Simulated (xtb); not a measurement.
xtb input (GFN2-xTB):

```bash
xtb mol.xyz --gfn 2 --sp --chrg 0 --uhf 1
```
mol.xyz:
```
8

C      0.39257997    -1.01871541    -0.39817164
C      1.14256701     0.15710465    -0.06401540
N      0.35970405     1.10353016     0.34949128
N     -1.01212068     0.58944180     0.31221798
C     -0.96000824    -0.63083089    -0.12114363
H      0.75727375    -1.96506827    -0.76805990
H      2.21187647     0.29612144    -0.12673701
H     -1.85306619    -1.22720706    -0.23718395
```

End of the output:

```
         :::::::::::::::::::::::::::::::::::::::::::::::::::::
         ::                     SUMMARY                     ::
         :::::::::::::::::::::::::::::::::::::::::::::::::::::
         :: total energy             -13.672597853357 Eh    ::
         :: gradient norm              0.093502013054 Eh/a0 ::
         :: HOMO-LUMO gap              4.872903846230 eV    ::
         ::.................................................::
         :: SCC energy               -13.851809967602 Eh    ::
         :: -> isotropic ES            0.006885741953 Eh    ::
         :: -> anisotropic ES          0.001491903371 Eh    ::
         :: -> anisotropic XC          0.013374728469 Eh    ::
         :: -> dispersion             -0.004324285585 Eh    ::
         :: repulsion energy           0.179212114245 Eh    ::
         :: add. restraining           0.000000000000 Eh    ::
         :: total charge               0.000000000000 e     ::
         :::::::::::::::::::::::::::::::::::::::::::::::::::::

           -------------------------------------------------
          |                Property Printout                |
           -------------------------------------------------

    * Orbital Energies and Occupations

         #    Occupation            Energy/Eh            Energy/eV
      -------------------------------------------------------------
         1        2.0000           -0.6933246             -18.8663
         2        2.0000           -0.6419416             -17.4681
         3        2.0000           -0.6292972             -17.1240
         4        2.0000           -0.5893016             -16.0357
         5        2.0000           -0.5719586             -15.5638
         6        2.0000           -0.5381631             -14.6442
         7        2.0000           -0.5326159             -14.4932
         8        2.0000           -0.5008206             -13.6280
         9        2.0000           -0.4898270             -13.3289
        10        2.0000           -0.4421316             -12.0310
Note: The following floating-point exceptions are signalling: IEEE_UNDERFLOW_FLAG IEEE_DENORMAL
normal termination of xtb
        11        2.0000           -0.4256280             -11.5819
        12        1.5675           -0.4120750             -11.2131
        13        1.4325           -0.4115585             -11.1991 (HOMO)
        14                         -0.2324826              -6.3262 (LUMO)
        15                         -0.1991702              -5.4197
        16                         -0.0596582              -1.6234
        17                          0.0783871               2.1330
        18                          0.1537572               4.1839
        19                          0.1745214               4.7490
        20                          0.2919774               7.9451
        21                          0.3131614               8.5216
        22                          0.4617863              12.5658
        23                          0.5642601              15.3543
      -------------------------------------------------------------
                  HL-Gap            0.1790759 Eh            4.8729 eV
             Fermi-level           -0.3669186 Eh           -9.9844 eV

     #   Z          covCN         q      C6AA      α(0)
     1   6 C        2.974    -0.034    28.834     8.808
     2   6 C        2.966     0.054    26.797     8.491
     3   7 N        1.984    -0.117    24.281     7.308
     4   7 N        1.984    -0.117    24.281     7.308
     5   6 C        2.966     0.054    26.797     8.491
     6   1 H        0.926     0.049     2.329     2.387
     7   1 H        0.926     0.056     2.249     2.345
     8   1 H        0.926     0.056     2.249     2.345

 Mol. C6AA /au·bohr⁶  :        904.309966
 Mol. C8AA /au·bohr⁸  :      21443.060950
 Mol. α(0) /au        :         47.482750

Wiberg/Mayer (AO) data.
largest (>0.10) Wiberg bond orders for each atom

 ---------------------------------------------------------------------------
     #   Z sym  total        # sym  WBO       # sym  WBO       # sym  WBO
 ---------------------------------------------------------------------------
     1   6 C    3.617 --     2 C    1.258     5 C    1.258     6 H    0.974
     2   6 C    3.922 --     3 N    1.621     1 C    1.258     7 H    0.961
     3   7 N    2.929 --     2 C    1.621     4 N    1.155
     4   7 N    2.929 --     5 C    1.621     3 N    1.155
     5   6 C    3.922 --     4 N    1.621     1 C    1.258     8 H    0.961
     6   1 H    0.998 --     1 C    0.974
     7   1 H    0.997 --     2 C    0.961
     8   1 H    0.997 --     5 C    0.961
 ---------------------------------------------------------------------------

Topologies differ in total number of bonds
Writing topology from bond orders to xtbtopo.mol

molecular dipole:
                 x           y           z       tot (Debye)
 q only:        0.246      -0.639      -0.250
   full:        0.427      -1.107      -0.433       3.211
molecular quadrupole (traceless):
                xx          xy          yy          xz          yz          zz
 q only:        1.529       0.905      -0.549       0.054       0.063      -0.980
  q+dip:        2.615       1.427      -0.682       0.014       0.330      -1.933
   full:        1.861       1.446      -1.406       0.289      -0.564      -0.455

           -------------------------------------------------
          | TOTAL ENERGY              -13.672597853357 Eh   |
          | GRADIENT NORM               0.093502013054 Eh/α |
          | HOMO-LUMO GAP               4.872903846230 eV   |
           -------------------------------------------------

------------------------------------------------------------------------
------------------------------------------------------------------------
 total:
 SCF:
```
